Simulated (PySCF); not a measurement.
Can point charges reproduce the dipole moment of `C/C=C(/F)C[C@H](F)C#N`?

Coordinates (GFN2-xTB, Å) and charges (e) from the PBE0/pcSseg-1 density (PySCF):

```json
{"atom": "C1", "x": "1.902", "y": "-0.678", "z": "0.765", "Mulliken": "-0.2058", "IAO": "-0.4202", "Hirshfeld": "-0.1107", "ESP-fitted": "-0.4478"}
{"atom": "C2", "x": "1.287", "y": "-0.776", "z": "-0.586", "Mulliken": "-0.2334", "IAO": "-0.1785", "Hirshfeld": "-0.0585", "ESP-fitted": "-0.0301"}
{"atom": "C3", "x": "0.306", "y": "-0.029", "z": "-1.064", "Mulliken": "+0.1576", "IAO": "+0.2547", "Hirshfeld": "+0.0757", "ESP-fitted": "-0.0492"}
{"atom": "F4", "x": "-0.147", "y": "-0.286", "z": "-2.325", "Mulliken": "-0.2967", "IAO": "-0.2919", "Hirshfeld": "-0.0962", "ESP-fitted": "-0.1700"}
{"atom": "C5", "x": "-0.453", "y": "1.093", "z": "-0.430", "Mulliken": "-0.2036", "IAO": "-0.2894", "Hirshfeld": "-0.0760", "ESP-fitted": "-0.0589"}
{"atom": "C6", "x": "-1.863", "y": "0.628", "z": "-0.027", "Mulliken": "+0.2239", "IAO": "+0.1563", "Hirshfeld": "+0.0919", "ESP-fitted": "+0.1728"}
{"atom": "F7", "x": "-2.564", "y": "1.688", "z": "0.508", "Mulliken": "-0.3091", "IAO": "-0.3044", "Hirshfeld": "-0.0987", "ESP-fitted": "-0.2420"}
{"atom": "C8", "x": "-1.777", "y": "-0.448", "z": "0.947", "Mulliken": "+0.0867", "IAO": "+0.1235", "Hirshfeld": "+0.0798", "ESP-fitted": "+0.3367"}
{"atom": "N9", "x": "-1.679", "y": "-1.290", "z": "1.712", "Mulliken": "-0.2302", "IAO": "-0.2088", "Hirshfeld": "-0.1935", "ESP-fitted": "-0.4283"}
{"atom": "H10", "x": "1.817", "y": "-1.639", "z": "1.270", "Mulliken": "+0.1451", "IAO": "+0.1666", "Hirshfeld": "+0.0544", "ESP-fitted": "+0.1592"}
{"atom": "H11", "x": "2.963", "y": "-0.448", "z": "0.671", "Mulliken": "+0.1358", "IAO": "+0.1570", "Hirshfeld": "+0.0508", "ESP-fitted": "+0.1409"}
{"atom": "H12", "x": "1.430", "y": "0.077", "z": "1.385", "Mulliken": "+0.1178", "IAO": "+0.1439", "Hirshfeld": "+0.0438", "ESP-fitted": "+0.1521"}
{"atom": "H13", "x": "1.691", "y": "-1.541", "z": "-1.235", "Mulliken": "+0.1256", "IAO": "+0.1681", "Hirshfeld": "+0.0536", "ESP-fitted": "+0.1389"}
{"atom": "H14", "x": "0.070", "y": "1.466", "z": "0.450", "Mulliken": "+0.1595", "IAO": "+0.1661", "Hirshfeld": "+0.0577", "ESP-fitted": "+0.0984"}
{"atom": "H15", "x": "-0.560", "y": "1.909", "z": "-1.149", "Mulliken": "+0.1656", "IAO": "+0.1749", "Hirshfeld": "+0.0588", "ESP-fitted": "+0.1133"}
{"atom": "H16", "x": "-2.431", "y": "0.282", "z": "-0.904", "Mulliken": "+0.1612", "IAO": "+0.1824", "Hirshfeld": "+0.0665", "ESP-fitted": "+0.1141"}
```

Task: Form Σ q r in debye for every column and set it beside the full dipole.

Result: The full density gives (1.84, 1.35, -1.22) D, 2.59 D in size; dipole vectors point from the negative to the positive end.

```csv
scheme,μx,μy,μz,size (D),share of the full size (%),angle to the full dipole (°)
Mulliken,3.24,0.81,0.64,3.39,131,44
IAO,2.75,0.09,-0.32,2.77,107,39
Hirshfeld,1.26,0.92,-0.90,1.80,70,2
ESP-fitted,1.88,1.35,-1.19,2.60,100,1
```

Task: Which set comes closest?

Result: Length of the difference vector: ESP-fitted 0.04 D, Hirshfeld 0.79 D, IAO 1.79 D, Mulliken 2.38 D. Closest: ESP-fitted. ESP charges are fitted to the potential around the molecule, whose slowest-falling term is the dipole's. 

Task: What is left for the Hirshfeld atoms' own dipoles?

Result: The Hirshfeld atoms' densities add up to the full density, so μ = Σ q r + Σ (atomic dipoles). The atomic dipoles sum to (1.84, 1.35, -1.22) − (1.26, 0.92, -0.90) = (0.58, 0.43, -0.32) D, 0.79 D in size.

Task: With the origin at the mean of the coordinates, (0.000, 0.001, -0.001) Å, which are the largest single terms, by size, of the Mulliken dipole along the direction of the full one?

Result: N9 +2.96, F7 +1.76, F4 -1.19, C6 -1.06, H11 +1.02 D; all 16 atoms together +2.42 D. The single terms depend on the origin, their sum doesn't.

Task: Give the size of the full dipole in other units.

Result: 2.59 D = 1.019 au = 0.539 e·Å = 8.64 × 10⁻³⁰ C·m.

One conformer (not necessarily the lowest) at the GFN2-xTB geometry, without solvent, vibrations or thermal averaging.

Shape of the structure used: `[CH3:1]/[CH:2]=[C:3](/[F:4])[CH2:5][C@H:6]([F:7])[C:8]#[N:9]`: C2–C3–C5–C6 -105°, C3–C5–C6–F7 -178°.

The PBE0/pcSseg-1 NMR shielding run behind this (16 atoms in its input) needed 45 s on one thread of Arm Neoverse N1, with a peak memory of 0.84 GiB. The host was shared with other jobs.
